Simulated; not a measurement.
Program: an electronic-structure code.

The input (input.yaml):

```yaml
crystal:
  lattice:
    - [7.398, 0.0, 0.0]
    - [-3.699, 6.406856, 0.0]
    - [0.0, 0.0, 11.0]
  atoms:
    - { symbol: C, position: [0.00520874, 0.00180801, 0.08658324] }
    - { symbol: C, position: [0.22679734, 0.1117343, 0.08596713] }
    - { symbol: C, position: [0.00405634, 0.33471963, 0.08592896] }
    - { symbol: C, position: [0.22566108, 0.44465681, 0.08655476] }
    - { symbol: C, position: [0.00497257, 0.6677432, 0.09093236] }
    - { symbol: C, position: [0.22582718, 0.77866736, 0.09092061] }
    - { symbol: C, position: [0.33772029, 0.00089243, 0.08928136] }
    - { symbol: C, position: [0.55997135, 0.11277063, 0.08988176] }
    - { symbol: C, position: [0.33688556, 0.33331197, 0.08608628] }
    - { symbol: C, position: [0.55796597, 0.44262952, 0.09124972] }
    - { symbol: C, position: [0.33506143, 0.66580444, 0.09226332] }
    - { symbol: C, position: [0.55906803, 0.77979624, 0.09598139] }
    - { symbol: C, position: [0.67290277, 0.00383053, 0.09128568] }
    - { symbol: C, position: [0.89398987, 0.11315705, 0.0860703] }
    - { symbol: C, position: [0.67084881, 0.33366395, 0.08986528] }
    - { symbol: C, position: [0.89312037, 0.44553578, 0.08926911] }
    - { symbol: C, position: [0.67170944, 0.6665955, 0.09598861] }
    - { symbol: C, position: [0.89573625, 0.78063102, 0.09232773] }
    - { symbol: Si, position: [0.6159267, 0.72382472, 0.27901711], spin: 0.22 }
magnetization:
  spin_polarized: true
basis:
  ecutwfc: 420.0
kpoints:
  mp_grid: { grid: [2, 2, 1] }
hamiltonian:
  xc: pbe
scf:
  occupations: { method: fermi_dirac, width: 0.02 }
  lower_state_search: "off"
  max_iter: 92
neb:
  images: 4
  f_tol: 0.05
  max_iterations: 8
  order_check: false
  climbing: false
  final_atoms:
    - { symbol: C, position: [0.0062361, 0.00383053, 0.09128568] }
    - { symbol: C, position: [0.2273232, 0.11315705, 0.0860703] }
    - { symbol: C, position: [0.00418214, 0.33366395, 0.08986528] }
    - { symbol: C, position: [0.2264537, 0.44553578, 0.08926911] }
    - { symbol: C, position: [0.00504277, 0.6665955, 0.09598861] }
    - { symbol: C, position: [0.22906958, 0.78063102, 0.09232773] }
    - { symbol: C, position: [0.33854207, 0.00180801, 0.08658324] }
    - { symbol: C, position: [0.56013067, 0.1117343, 0.08596713] }
    - { symbol: C, position: [0.33738967, 0.33471963, 0.08592896] }
    - { symbol: C, position: [0.55899441, 0.44465681, 0.08655476] }
    - { symbol: C, position: [0.3383059, 0.6677432, 0.09093236] }
    - { symbol: C, position: [0.55916051, 0.77866736, 0.09092061] }
    - { symbol: C, position: [0.67105362, 0.00089243, 0.08928136] }
    - { symbol: C, position: [0.89330468, 0.11277063, 0.08988176] }
    - { symbol: C, position: [0.67021889, 0.33331197, 0.08608628] }
    - { symbol: C, position: [0.8912993, 0.44262952, 0.09124972] }
    - { symbol: C, position: [0.66839476, 0.66580444, 0.09226332] }
    - { symbol: C, position: [0.89240136, 0.77979624, 0.09598139] }
```

Run as:

```bash
$ dft run input.yaml --threads 2 --pin off --max-ram 5120MiB --backend cpu --events-out ev --progress --plain --runs-dir out
```

Problem. Does this input run?

Solution. The input was rejected before any iteration.

```
Error: invalid value for `neb.final_atoms`: lists 18 atoms but crystal.atoms has 19 — the final endpoint must contain the same atoms in the same order
```

Run time: the PBE path search behind this (19 atoms in its input) lasted 0.02 s of wall time on 2 threads of AMD EPYC 9R45 (Zen 5). The host was shared, so the time is rough. The program was a development build.
